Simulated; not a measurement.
A nudged elastic band was laid between two geometries of AlFHNaSe (5 atoms, charge 0, multiplicity 1).

All numbers below come from RKS PBE-D4/def2-SVP.

```yaml
movable_images: 7
climbing_image: yes
spring: 5.0 eV/Å²
optimiser: quadratic models (default)
start_path: through a guess of the saddle point
force_threshold: 0.05 eV/Å
iteration_limit: 60
end_points: relaxed
```

Initial state:

```xyz
5
Properties=species:S:1:pos:R:3
F -1.381 -1.054 0.559
Al 0.176 -0.491 0.159
Na 2.627 -2.004 0.414
Se 0.027 1.754 -0.650
H -1.450 1.794 -0.482
```

Final state:

```xyz
5
Properties=species:S:1:pos:R:3
F -1.523 -1.525 0.750
Al -0.216 -0.563 0.234
Na 2.532 -1.478 0.232
Se -1.085 1.558 -0.441
H 0.291 2.007 -0.776
```

Task: Which bonds break or form, and what moves?

Result: No bond is made or broken. The dihedral Na3–Al2–Se4–H5 goes from -180 to 0°.

Task: Give the energies along the band, and the barrier.

Result: The forces met the threshold. The highest image is number 4 of 0 to 8, 21.4 kJ/mol above the ends, which have the same energy within 2 meV. A vibrational analysis at the climbing image gives one clearly imaginary mode, 238i cm⁻¹: a first-order saddle point.

```tsv
image	path coordinate (Å)	energy (kJ/mol)	dihedral Na3–Al2–Se4–H5 (°)
0	0.00	0.0	-180
1	0.45	2.4	-158
2	0.90	8.8	-134
3	1.34	17.3	-111
4	1.79	21.4	-91
5	2.18	18.2	-73
6	2.56	10.5	-53
7	2.95	3.0	-29
8	3.33	0.1	0
```

Task: What is the geometry of the highest image?

Result: 
```xyz
5
Properties=species:S:1:pos:R:3
F -1.543 -1.395 0.489
Al -0.092 -0.636 0.030
Na 2.613 -1.469 0.584
Se -0.477 1.414 -1.216
H -0.500 2.086 0.113
```

Task: What are the harmonic wavenumbers there?

Result: 238i, 32, 118, 152, 203, 342, 435, 782, 2331 cm⁻¹.

The run took 68 s on 1 CPU thread of a shared host.
